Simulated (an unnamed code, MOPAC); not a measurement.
Si29H35(Br)1 nanodot, groups spread as far apart as possible, neutral singlet in the gas phase. 

Z-matrix (Å, degrees):
```
Si
Si 1 2.3528
Si 1 2.3528 2 108.83
Si 1 2.3529 2 109.44 3 119.87
Si 1 2.3529 2 109.44 3 -119.87
Si 2 2.3532 1 107.95 3 -180.00
Br 6 2.2768 2 107.07 1 180.00
Si 6 2.3563 7 108.93 2 123.70
H 8 1.5019 6 112.04 7 -49.86
H 8 1.5096 9 108.43 6 -117.87
Si 6 2.3563 7 108.93 2 -123.70
H 11 1.5019 6 112.04 7 49.86
H 11 1.5096 12 108.43 6 117.87
Si 2 2.3575 1 110.39 3 -60.77
H 14 1.5101 2 108.81 1 -179.77
Si 2 2.3575 1 110.39 3 60.77
H 16 1.5101 2 108.81 1 179.77
Si 3 2.3587 1 109.41 2 -180.00
H 18 1.5118 3 108.91 1 -180.00
Si 4 2.3590 1 109.54 2 -59.34
H 20 1.5119 4 108.64 1 -179.84
Si 5 2.3590 1 109.54 2 59.34
H 22 1.5119 5 108.64 1 179.84
Si 4 2.3591 1 109.15 2 -179.46
H 24 1.5119 4 108.82 1 179.99
Si 5 2.3591 1 109.15 2 179.46
H 26 1.5119 5 108.82 1 -179.99
Si 5 2.3593 1 109.73 2 -60.74
H 28 1.5119 5 108.98 1 -179.74
Si 4 2.3593 1 109.73 2 60.74
H 30 1.5119 4 108.98 1 179.74
Si 3 2.3593 1 109.26 2 -59.91
H 32 1.5120 3 108.66 1 -179.86
Si 3 2.3593 1 109.26 2 59.91
H 34 1.5120 3 108.66 1 179.86
Si 16 2.3595 17 110.37 2 124.09
H 36 1.5033 16 112.54 17 -49.39
H 36 1.5105 37 107.88 12 -179.80
Si 14 2.3595 15 110.37 2 -124.09
H 39 1.5033 14 112.54 15 49.39
H 39 1.5105 40 107.88 9 179.80
Si 28 2.3600 29 109.76 5 -124.03
H 42 1.5034 28 112.40 29 50.07
H 42 1.5104 43 107.95 30 -118.19
Si 20 2.3602 21 109.83 4 -123.23
H 45 1.5036 20 112.40 21 50.01
H 45 1.5105 46 107.88 20 118.17
Si 22 2.3602 23 109.83 5 123.23
H 48 1.5036 22 112.40 23 -50.01
H 48 1.5105 49 107.88 22 -118.17
Si 18 2.3603 19 109.83 3 123.59
H 51 1.5036 18 112.52 19 -49.88
H 51 1.5106 52 107.84 49 179.30
Si 18 2.3603 19 109.83 3 -123.59
H 54 1.5036 18 112.52 19 49.88
H 54 1.5106 55 107.84 46 -179.30
Si 14 2.3605 15 110.13 2 122.67
H 57 1.5036 14 112.50 15 -49.26
H 57 1.5105 58 107.86 34 117.85
Si 16 2.3605 17 110.13 2 -122.67
H 60 1.5036 16 112.50 17 49.26
H 60 1.5105 61 107.86 58 -179.81
Si 24 2.3605 25 109.77 4 -123.52
H 63 1.5036 24 112.48 25 50.08
H 63 1.5105 64 107.84 43 -180.00
```
Charge 0, multiplicity 1.

All levels are single points at this geometry (PBE-D3(BJ)/def2-SVP); Pople sets use spherical d functions. Orbital energies aren't observables, and empty levels follow the basis.

AM1 in MOPAC gives HOMO (eV) = -9.67.

### Question
Estimate the HOMO (eV) from each of these levels: PBE-D3(BJ)/def2-SVP in the unnamed code; PBE0-D3(BJ)/def2-SVP in the unnamed code; PM3 in MOPAC; PM6 in MOPAC; PM7 in MOPAC.

### Answer

```
level                           HOMO (eV)
------------------------------  ---------
PBE-D3(BJ)/def2-SVP in unnamed      -6.18
PBE0-D3(BJ)/def2-SVP in unnamed     -7.17
PM3 in MOPAC                        -8.49
PM6 in MOPAC                        -8.53
PM7 in MOPAC                        -9.34
```
